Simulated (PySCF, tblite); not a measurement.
Isomers of C5H6NO (doublet state), one GFN2-xTB conformer each. Single-point energies are computed at B3LYP/pcH-1 (PySCF, gas phase, no added dispersion term), electronic only. GFN2-xTB treats the open shell by occupation alone, and not every SCF solution was tested for stability.

**Question.** Rank them by B3LYP/pcH-1 energy, lowest first (kJ/mol).
A. `[H]/[N:1]=[CH:2]\[C@H:3]1[C:4]=[CH:5][CH2:6][O:7]1` (doublet state) with N1–C2–C3–C4 -122°
B. `[CH2:1]=[N:2][C:3]1[CH:4]=[CH:5][O:6][CH2:7]1` (doublet state) with C1–N2–C3–C4 169°
C. `[CH2:1]=[N:2][C:3]1=[CH:4][O:5][CH:6][CH2:7]1` (doublet state) with C1–N2–C3–C4 180°
D. `[CH2:1]=[N:2][C@H:3]1[CH:4][O:5][CH:6]=[CH:7]1` (doublet state) with C1–N2–C3–C4 105°

**Answer.** B (0.0), C (76.0), D (105.3), A (175.8).

As drawn, the highest has an N–H bond, which the lowest lacks. GFN2-xTB itself gives, in the same order: 0.0, 66.1, 111.9, 238.3. Both levels put the same isomer lowest; measured from each level's own lowest isomer, the values differ by up to 62.5 kJ/mol ([H]/N=C\[C@H]1[C]=CCO1: 238.3 against 175.8).

**Question.** What happens when harmonic zero-point energies from GFN2-xTB frequencies are added?

**Answer.** 
```csv
SMILES,ZPE (kJ/mol),electronic (kJ/mol),with ZPE (kJ/mol)
C=N[C]1C=COC1,255.0,0.0,0.0
C=NC1=CO[CH]C1,251.5,76.0,72.5
C=N[C@H]1[CH]OC=C1,252.8,105.3,103.0
[H]/N=C\[C@H]1[C]=CCO1,256.2,175.8,177.0
```

The zero-point energies span 4.7 kJ/mol. The order is unchanged.

Wall times with 13 atoms in the input: PySCF (4 runs), 41 to 46 s each. They ran on one thread of Arm Neoverse V1 or Arm Neoverse V2. Each time covers all that its run computed. The hosts were shared with other jobs.
